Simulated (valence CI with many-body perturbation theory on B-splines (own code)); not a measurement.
## Questions on Lv CII

Computed by valence CI with perturbative core correlation (CI+MBPT): five valence electrons over a frozen Dirac-Fock core [Ne], radial functions for each j: 9 s, 9 p, 8 d, 6 f, 3 g, 1 h, with the one-electron correlation potential Σ1 (screened to all orders), the two-electron term Σ2, the three-electron term Σ3, Breit, model QED; selected single and double excitations, second order for the rest, scaled by the run's own slope (own B-spline code, finite nucleus).

No measured spectrum was set against this ion. As an estimate, large intervals hold to a few tenths of a per cent, small ones and those within an open d or f shell to about a per cent. Among the levels kept, up to 1600 cm⁻¹ of a level comes from second order outside the variational space, and about a tenth of that is noise between levels of different J, which matters for small intervals. The start configuration was taken from a lighter ion of the sequence.

Levels are named by their leading jj configuration (3d3/2^4 stands for four electrons in 3d with j = 3/2), which in mixed levels can hold well under half, so a name can repeat and another be missing.

Rates and lifetimes use the calculated energies. Strong lines usually hold to 10 to 20 %, long lifetimes can be off by a factor of two.

Problem. What is the ground level?

Solution. (3s^2 3p1/2^2 3p3/2) J=3/2, composition 50 % 3s2.3p3 2P° + 28 % 3s2.3p3 2D° + 23 % 3s2.3p3 4S°, g = 1.300.

Problem. What are the static dipole polarisabilities of the lowest levels?

Solution. (3s^2 3p1/2^2 3p3/2) J=3/2 0.000207 (tensor 9.7e-06) bohr³, of which the core gives 5.28e-06.

Problem. Among levels below 4932.0 eV, which E1 lines absorb most strongly from the ground level?

Solution. to (3s^2 3p1/2 3p3/2 3d3/2) J=3/2 at 0.2979 nm, f = 0.839; to (3s^2 3p1/2 3p3/2 3d3/2) J=5/2 at 0.3001 nm, f = 0.589; to (3s^2 3p1/2 3p3/2 3d3/2) J=1/2 at 0.2983 nm, f = 0.283.

Problem. Name the longest-lived excited levels whose lifetime is computed, and their main decay.

Solution. (3s^2 3p1/2^2 3d3/2) J=3/2 at 415.3 eV lives 27.7 ps, mostly by E1 to (3s^2 3p1/2^2 3p3/2) J=3/2; (3s^2 3p1/2 3p3/2 3d5/2) J=9/2 at 4705.5 eV lives 24.3 ps, mostly by E2 to (3s^2 3p1/2^2 3d5/2) J=5/2; (3s^2 3p1/2 3p3/2 3d3/2) J=7/2 at 4065.0 eV lives 18.9 ps, mostly by E2 to (3s^2 3p1/2^2 3d3/2) J=3/2.

Problem. Where does the other parity begin?

Solution. At (3s^2 3p1/2^2 3d3/2) J=3/2, 415.3 eV.

Time and hardware: a run of the calculation behind this needed 58 s of wall time on one thread of Arm Neoverse N1. The host was shared, so the time is rough.
